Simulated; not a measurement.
Reactions of `CC(O)S`.

Computed with an electronic-structure code on PBE0-D4/def2-TZVP structures; ΔE is electronic, products minus reactants. CCSD(T)/CBS is the MP2 limit (def2-TZVPP, def2-QZVPP) plus CCSD(T) − MP2 in def2-TZVPP, frozen cores. This one scheme is used for every species. DFT in def2-TZVPP. B3LYP here is the variant with VWN-RPA as its local correlation; programs differ in this. def2 core potentials past Kr. For In outer-core shells are correlated without core-valence functions, which leaves a few kJ/mol of doubt a bond. Each species was taken in one conformer, which may not be the lowest.

| reaction | B2PLYP (eV) | B3LYP-D4 (eV) | r2SCAN-D4 (eV) | CCSD/CBS(def2) (eV) |
| --- | --- | --- | --- | --- |
| `CC(O)S` + CH₃OH → `COC(O)S` + CH₄ | -0.07 | -0.10 | -0.13 | 0.02 |
| `CC(O)S` + `C#CO` → `C#COC(C)O` + H₂S | -0.23 | -0.23 | -0.24 | -0.18 |
| `CC(O)S` + `[SiH3]S` → `OC(S)S[SiH3]` + CH₄ | 0.02 | -0.05 | -0.05 | 0.07 |
| `CC(O)S` + `[SiH3]NCS` → `CC(S)N[SiH3]` + `OCS` | -0.02 | -0.03 | -0.03 | -0.02 |
| `CC(O)S` + `C[NH][InH][OH]` → `C[N](C)[InH][OH]` + `OCS` | 0.39 | 0.37 | 0.41 | 0.41 |
| `CC(O)S` + CH₃OH → `COC(C)S` + H₂O | -0.29 | -0.32 | -0.33 | -0.31 |

Give the CCSD(T)/CBS values in the same order. (Estimate.)

The calculation gave: 0.00, -0.18, 0.01, -0.03, 0.41, -0.34 eV.

Largest T1 diagnostic: 0.016, for `C[N](C)[InH][OH]`.

Wall times of runs on species here: PBE0-D4/def2-TZVP vibrational analysis (11 runs), 0.8 s to 6.3 min each. They ran on 2 to 4 threads of various AMD EPYC, Arm Neoverse and Intel Xeon processors (where recorded), plus one NVIDIA H100 GPU for one of the runs. Some shared hosts and GPUs; development build.
